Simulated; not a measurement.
Fr27+, 60 electrons, occupied as [Kr] 4d10 4f14.

Method: scalar-relativistic Kohn-Sham, BLYP, spin-polarised, spherical densities, finite nucleus; Fermi nuclear charge, rms radius 5.6951 fm; computed with a radial shooting solver on a logarithmic mesh with Libxc functionals.

Energy parts (eV):
| part | energy |
|---|---|
| total | -651243.60 |
| kinetic | 750112.55 |
| electron-nucleus | -1590563.65 |
| Hartree | 200134.70 |
| exchange-correlation | -10927.20 |

Orbitals (lengths in bohr, moments of r in powers of bohr; r(max) is where P^2 peaks; r(90%) holds 90 % of the orbital's charge):
| orbital | occ. | eigenvalue (eV) | r(90%) | r(max) | <r> | <r^4> |
|---|---|---|---|---|---|---|
| 1s | 2 | -102074.0 | 0.0273 | 0.008955 | 0.01480 | 2.624e-07 |
| 2s | 2 | -19278.98 | 0.0969 | 0.05252 | 0.06220 | 0.00003684 |
| 2p | 6 | -16421.18 | 0.0934 | 0.04424 | 0.05716 | 0.00003186 |
| 3s | 2 | -5293.480 | 0.235 | 0.1482 | 0.1603 | 0.001302 |
| 3p | 6 | -4486.981 | 0.244 | 0.1495 | 0.1632 | 0.001494 |
| 3d | 10 | -3726.968 | 0.229 | 0.1219 | 0.1480 | 0.001144 |
| 4s | 2 | -1805.046 | 0.496 | 0.3303 | 0.3474 | 0.02637 |
| 4p | 6 | -1538.116 | 0.534 | 0.3498 | 0.3705 | 0.03506 |
| 4d | 10 | -1249.209 | 0.565 | 0.3527 | 0.3829 | 0.04301 |
| 4f | 14 | -936.3149 | 0.582 | 0.3079 | 0.3778 | 0.04727 |

The highest occupied level is 4f at -936.31 eV. Summed over all electrons, <r^2> = 5.745 bohr^2, which gives a Langevin (diamagnetic) susceptibility term of -4.55 x 10^-6 cm^3/mol. The density falls to 0.001 e/bohr^3 at r = 1.24 bohr.

The run behind this took 0.23 s (wall time) on one thread (processor not recorded).
